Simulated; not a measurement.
Results of a calculation; reference values are marked as such.
Cl III, configuration [Ne] 3s2 3p2 4f1 (not the ground configuration). Code: a radial shooting solver on a logarithmic mesh with Libxc functionals. Model: Dirac Kohn-Sham, HCTH/407, spin-unpolarised, spherical densities, finite nucleus; open shells fill j = l - 1/2 first; Fermi nuclear charge, rms radius 3.3654 fm.

Normalised radial functions P(r) = r R(r) (large component), r in bohr:

r	1s1/2	4f5/2
0.00514	0.6540	0.0000
0.006801	0.8395	0.0000
0.008998	1.0678	0.0000
0.01181	1.3336	0.0000
0.01563	1.6505	0.0000
0.02068	2.0009	0.0000
0.02736	2.3602	0.0000
0.03591	2.6772	0.0000
0.04751	2.9098	0.0000
0.06287	2.9734	0.0000
0.08252	2.8106	0.0000
0.1092	2.3905	0.0000
0.1445	1.7726	0.0001
0.1896	1.1182	0.0002
0.2509	0.5540	0.0006
0.332	0.2030	0.0015
0.4392	0.0502	0.0035
0.5765	0.0079	0.0079
0.7628	0.0006	0.0175
1.009	0.0000	0.0372
1.325	0.0000	0.0725
1.753	0.0000	0.1320
2.319	0.0000	0.2203
3.044	0.0000	0.3312
4.028	0.0000	0.4260
5.33	0.0000	0.4510
7.052	0.0000	0.3490
9.256	0.0000	0.2057
12.25	0.0000	0.0615
16.2	0.0000	0.0085

1s1/2: eigenvalue -2790.7 eV, 0 radial nodes, <r> = 0.0910 bohr, 90 % of the charge inside 0.163 bohr. 4f5/2: eigenvalue -6.302 eV, 0 radial nodes, <r> = 5.64 bohr, 90 % of the charge inside 8.43 bohr.

Empty levels of this run are not shown, since the potential may be unsettled where no density lies.

The run behind this needed 0.14 s on one thread (processor not recorded).
